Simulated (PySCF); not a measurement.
Identify the unknown among the candidates.

All candidates are C5H12BN.

- NMR, other nuclei: isotropic shieldings of nuclei other than C and H, by class: 116 (1 B), 24 (1 N) ppm [GIAO KT2/pcSseg-1]
- UV, first state: lowest singlet excitation: 5.95 eV (208 nm, f = 0.000) [TDDFT wB97X-D/def2-SVPD]
- Dipole: 7.37 D [wB97X-D/def2-SVPD]
- Rotational structure: rotational constants A, B, C: 3.830, 1.340, 1.339 GHz [PBE0-D3(BJ)/def2-SVP]
- 1H NMR: chemical shifts (computed TMS as zero) by class: 2.19 (3 H), -0.09 (9 H) ppm [GIAO KT2/pcSseg-1]
- 13C NMR: chemical shifts (computed TMS as zero) by class: 104.8 (1 C), 12.1 (3 C), 2.6 (1 C) ppm [GIAO KT2/pcSseg-1]
- Couplings: largest of the computed one-bond spin–spin couplings (means over like bonds): 13C–1H +144.4 (×3), 13C–1H +123.3 (×9), 13C–13C +75.4, 13C–11B +50.8 (×3), 15N–13C -47.7, 15N–11B -3.8 Hz [B3LYP/pcJ-1, spin–dipole term left out for some pairs]
- Polarisability: 89.4 au [wB97X-D/def2-SVPD]

Gas-phase values; electronic properties from PySCF, density fitting. Levels stand in brackets. Geometry: PBE0-D3(BJ)/def2-SVP; no solvent, vibrations or thermal averaging. Each NMR value is the plain mean over a class of atoms that symmetry, rotation or inversion makes alike.

**Question.** Which candidate is it?
A. `C[N+]#[C-]->B(C)(C)C`
B. `C=C(C)BN(C)C`
C. `CC#N->B(C)(C)C`
D. `C=CCBN(C)C`

**Answer.** C. It is `CC#N->B(C)(C)C`. 5 carbons fall into 3 classes; from least to most shielded: carbon bonded to C and N (104.8 ppm), carbon bonded to B and 3 H (12.1 ppm, 3 C), carbon bonded to C and 3 H (2.6 ppm). Hydrogen classes from least to most shielded: 3 H on a carbon bonded to C and 3 H (2.19 ppm), 9 H on 3 like atoms (carbon bonded to B and 3 H) (-0.09 ppm). The other shieldings belong to: 116 ppm, boron bonded to 3 C and N; 24 ppm, nitrogen bonded to B and C. The couplings run between: +144.4 Hz, carbon bonded to C and 3 H and its hydrogen (with 2 like pairs); +123.3 Hz, carbon bonded to B and 3 H and its hydrogen (with 8 like pairs); +75.4 Hz, carbon bonded to C and N and carbon bonded to C and 3 H; +50.8 Hz, carbon bonded to B and 3 H and boron bonded to 3 C and N (with 2 like pairs); -47.7 Hz, nitrogen bonded to B and C and carbon bonded to C and N; -3.8 Hz, nitrogen bonded to B and C and boron bonded to 3 C and N. By its constants the optimised geometry is a nearly prolate symmetric top.

The others, at the same levels:
- `C[N+]#[C-]->B(C)(C)C` fails: its computed 13C shifts are 144.6 (1 C), 27.2 (1 C), 10.4 (3 C) ppm, 1H shifts are 3.38 (3 H), -0.10 (9 H) ppm and dipole moment is 6.55 D (against 7.37 D).
- `C=C(C)BN(C)C` fails: its computed static isotropic polarisability is 86.6 au (against 89.4 au), rotational constant A is 4.776 GHz (against 3.830 GHz) and smallest rotational constant is 1.284 GHz (against 1.339 GHz).
- `C=CCBN(C)C` fails: its computed lowest singlet excitation is 6.37 eV (195 nm, f = 0.165) (against 5.95 eV), static isotropic polarisability is 86.0 au (against 89.4 au) and rotational constant A is 4.841 GHz (against 3.830 GHz).

Each candidate is one conformer, not necessarily the lowest. The conformers computed, where there is a choice (atom-mapped SMILES and torsion angles):
- `[CH2:1]=[C:2]([CH3:3])[BH:4][N:5]([CH3:6])[CH3:7]`: C1–C2–B4–N5 -54°, C2–B4–N5–C6 178°
- `[CH2:1]=[CH:2][CH2:3][BH:4][N:5]([CH3:6])[CH3:7]`: C1–C2–C3–B4 -116°, C2–C3–B4–N5 87°, C3–B4–N5–C6 -178°

Wall time of the runs with 19 atoms in the input: KT2/pcSseg-1 NMR shielding (2 runs), 32 to 37 s each; PBE0-D3(BJ)/def2-SVP geometry optimisation (3 runs), 76 s to 1.8 min each; B3LYP/pcJ-1 indirect spin-spin coupling, 2 min; TDDFT wB97X-D/def2-SVPD (4 runs), 55 s to 3.5 min each. They ran on one thread of Arm Neoverse V1 or Arm Neoverse V2. This isn't a like-for-like benchmark. The hosts were shared with other jobs.
